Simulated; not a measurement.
PBE exchange is replaced step by step with exact exchange (0 % is PBE, 25 % PBE0; no dispersion term), basis def2-SVP. System: NiI2(THF)2 (C8H16I2NiO2). The state is a triplet with charge 0. Geometry: r2SCAN-D4/def2-SVP, each spin state at its own.

Geometry of the triplet:

```xyz
29

Ni    0.646    0.110   -1.400
I     2.670    1.630   -1.343
I    -0.612   -1.277   -3.104
O    -0.749    1.156   -0.408
C    -1.445    2.129   -1.240
C    -1.775    3.276   -0.298
C    -0.598    3.235    0.679
C    -0.411    1.743    0.880
H    -2.313    1.623   -1.686
H    -0.756    2.442   -2.044
H    -1.865    4.234   -0.832
H    -2.725    3.087    0.228
H     0.307    3.661    0.213
H    -0.790    3.767    1.623
H     0.617    1.440    1.124
H    -1.111    1.330    1.628
O     0.857   -1.137    0.157
C     2.003   -2.027    0.036
C     1.577   -3.305    0.741
C     0.071   -3.331    0.469
C    -0.303   -1.871    0.640
H     2.870   -1.514    0.477
H     2.191   -2.195   -1.039
H     2.106   -4.187    0.353
H     1.775   -3.236    1.825
H    -0.128   -3.644   -0.570
H    -0.488   -3.993    1.148
H    -1.171   -1.549    0.046
H    -0.452   -1.598    1.700
```

In the def2 sets I takes a core potential; there is no spin–orbit coupling. The restricted singlet is unstable towards broken spin symmetry in Hartree–Fock (as tested in another run); at PBE with 5 % exact exchange/def2-SVP, PBE with 10 % exact exchange/def2-SVP, PBE with 15 % exact exchange/def2-SVP, PBE with 35 % exact exchange/def2-SVP and others this wasn't settled.

HOMO and LUMO are taken over both spins.

| exact exchange (%) | HOMO (eV) | LUMO (eV) | gap (eV) | ⟨S²⟩ | singlet − triplet (kJ/mol) |
| --- | --- | --- | --- | --- | --- |
| 5 | -5.04 | -3.71 | 1.33 | 2.003 | 52.4 |
| 10 | -5.38 | -3.47 | 1.91 | 2.003 | 66.1 |
| 15 | -5.68 | -3.20 | 2.48 | 2.004 | 80.5 |
| 50 | -7.43 | -0.32 | 7.10 | 2.005 | 188.1 |

Question: Estimate the row for 35 %.

Answer: 
```json
{"exact exchange (%)": "35", "HOMO (eV)": "-6.70", "LUMO (eV)": "-1.70", "gap (eV)": "5.00", "⟨S²⟩": "2.005", "singlet − triplet (kJ/mol)": "142.3"}
```

Time and hardware: 10 timed runs behind this (inputs of 29 atoms) took 15 to 28 s of wall time each (median 20 s), on one NVIDIA H100 GPU, with 2 threads of AMD EPYC 7R13. Launch command: `dft run in.yaml --threads 2 --pin off --events-out ev --progress --plain --max-ram 32768MiB --backend cuda --devices 0, --max-vram 18GiB`. The hosts and some GPUs were shared, and the program was a development build.
